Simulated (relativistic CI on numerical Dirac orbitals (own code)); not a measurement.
# Line list: Electric-dipole lines, Db87+

Method of calculation: Dirac-Coulomb-Breit CI, orbitals from a KLI potential per configuration, a model potential for QED, unscaled Slater integrals (own radial code, finite nucleus).

Configurations in the expansion (outside the closed core [Ne]): 3s²3p⁶, 3s²3p⁵3d, 3s3p⁶3d, 3s²3p⁵4s, 3s²3p⁵4p, 3s²3p⁵4d, 3s²3p⁵4f, 3s3p⁶4s, 3s3p⁶4p, 3p⁶3d4p, 3s3p⁶4d, 3s3p⁶4f, 3s²3p⁵5s, 3s²3p⁵5p, 3s²3p⁵5d, 3s²3p⁵5f, 3s²3p⁵5g, 3s²3p⁵6s, 3s3p⁶5s, 3s²3p⁵6p, 3s²3p⁵6d, 3s3p⁶5p, 3p⁶3d², 3p⁵3d³, 3p⁵3d²4s, 3p⁵3d²4p, 3p⁵3d²4d, 3p⁵3d²4f, 3p⁶3d4s, 3p⁵3d4s², 3p⁵3d4s4p, 3p⁵3d4s4d, 3p⁵3d4s4f. Double excitations out of closed p, d and f shells are left out; levels of such configurations are missing from the list, as are those of other unlisted configurations, and high levels can miss mixing partners. These lack a partner that the ground configuration has and come out too high: 3s²3p⁵5s, 3s²3p⁵5p, 3s²3p⁵5d, 3s²3p⁵5f, 3s²3p⁵5g.

```csv
λ vac (Å),Lower,Upper,A (s⁻¹),E lower (eV),E upper (eV)
1.4458,3s²3p⁵3d ³F°3 [4],3s²3p⁵5f ³G4 [197],3.53e+14,399.20,8974.82
1.5074,3s²3p⁵3d ³F°4 [6],3s²3p⁵5f ³G5 [201],3.41e+14,781.77,9006.60
1.9415,3s²3p⁶ ¹S0 [1],3s²3p⁵4d ¹P°1 [42],9.57e+14,0.00,6386.12
2.0166,3s²3p⁵3d ³F°2 [10],3s²3p⁵4f ³G3 [157],9.59e+14,2424.92,8572.99
2.0195,3s²3p⁵3d ³P°0 [2],3s²3p⁵4f ³D1 [68],4.91e+14,378.01,6517.45
2.0208,3s3p⁶3d ³D1 [12],3s3p⁶4f ³F°2 [194],8.17e+14,2817.10,8952.57
2.0217,3s²3p⁵3d ³P°1 [3],3s²3p⁵4f ³D2 [70],5.93e+14,397.86,6530.42
2.0227,3s3p⁶3d ³D2 [14],3s3p⁶4f ³F°3 [195],9.27e+14,2829.31,8958.89
2.0231,3s²3p⁵3d ³D°2 [5],3s²3p⁵4f ³F3 [71],7.63e+14,407.11,6535.56
2.0233,3s²3p⁵3d ³F°3 [4],3s²3p⁵4f ³G4 [69],9.51e+14,399.20,6527.05
2.0336,3s²3p⁵3d ³D°1 [11],3s²3p⁵4f ³F2 [158],8.30e+14,2486.01,8582.69
2.1327,3s²3p⁵3d ³P°2 [13],3s²3p⁵4f ³D3 [159],9.24e+14,2823.26,8636.79
2.1343,3s²3p⁵3d ³F°3 [15],3s²3p⁵4f ³G4 [160],9.61e+14,2830.64,8639.77
2.1355,3s3p⁶3d ³D3 [16],3s3p⁶4f ³F°4 [205],8.87e+14,3210.48,9016.29
2.1364,3s²3p⁵3d ³F°4 [6],3s²3p⁵4f ³G5 [73],9.59e+14,781.77,6585.14
2.1369,3s²3p⁵3d ¹D°2 [7],3s²3p⁵4f ¹F3 [74],7.98e+14,791.65,6593.82
2.1403,3s²3p⁵3d ³D°3 [8],3s²3p⁵4f ³F4 [75],8.58e+14,808.49,6601.27
2.1426,3s3p⁶3d ¹D2 [17],3s3p⁶4f ¹F°3 [206],7.82e+14,3234.31,9020.90
2.1554,3s²3p⁵3d ¹P°1 [9],3s²3p⁵4f ¹D2 [76],7.72e+14,854.44,6606.82
4.5089,3s²3p⁵4d ³F°3 [38],3s²3p⁵5f ³G4 [197],1.49e+14,6225.07,8974.82
4.7227,3s²3p⁵4d ³F°4 [40],3s²3p⁵5f ³G5 [201],1.59e+14,6381.31,9006.60
4.9239,3s²3p⁵4f ³G4 [69],3s²3p⁵5g ³H°5 [207],2.62e+14,6527.05,9045.04
4.9307,3s²3p⁵4f ³F3 [71],3s²3p⁵5g ³G°4 [209],2.31e+14,6535.56,9050.08
4.9873,3s²3p⁶ ¹S0 [1],3s²3p⁵3d ³D°1 [11],8.13e+13,0.00,2486.01
5.0056,3s²3p⁵4f ³G5 [73],3s²3p⁵5g ³H°6 [211],2.66e+14,6585.14,9062.03
5.0075,3s²3p⁵4f ¹F3 [74],3s²3p⁵5g ³F°4 [213],2.50e+14,6593.82,9069.78
5.0268,3s²3p⁵4f ³F4 [75],3s²3p⁵5g ³G°5 [212],2.46e+14,6601.27,9067.74
5.1020,3s²3p⁵3d ³F°3 [4],3s3p⁶3d ³D2 [14],9.62e+13,399.20,2829.31
5.1049,3s²3p⁵3d ³F°4 [6],3s3p⁶3d ³D3 [16],8.81e+13,781.77,3210.48
13.152,3s²3p⁵4s ³P°2 [18],3s²3p⁵4p ³D3 [24],1.45e+13,5099.78,6042.48
```

Terms are leading LS components. Brackets give the number of a level in order of energy, since labels repeat. The list gives strong lines, with weight on those to low levels, without lines whose two gauges differ by over a factor of 2.5, among the lowest 400 of 2050 levels, so that lines to higher ones, which can be the strongest, are missing. Levels whose partners in the same complex of configurations lie outside the list can be far off, and so can their lines. Rates are taken at the computed energies, electric ones in the length gauge.

At this charge energies of transitions that change n are usually good to better than 1 %, and those within a shell (Δn = 0) to a few per cent.

LS names give the leading component of a level, which can be under half, so a name can repeat, a term be missing and a line seem to break the LS rules.

Time and hardware: the run behind this took 5.8 s of wall time on one thread of Intel Xeon Platinum 8375C (Ice Lake). The host was shared with other jobs, which can slow a run.
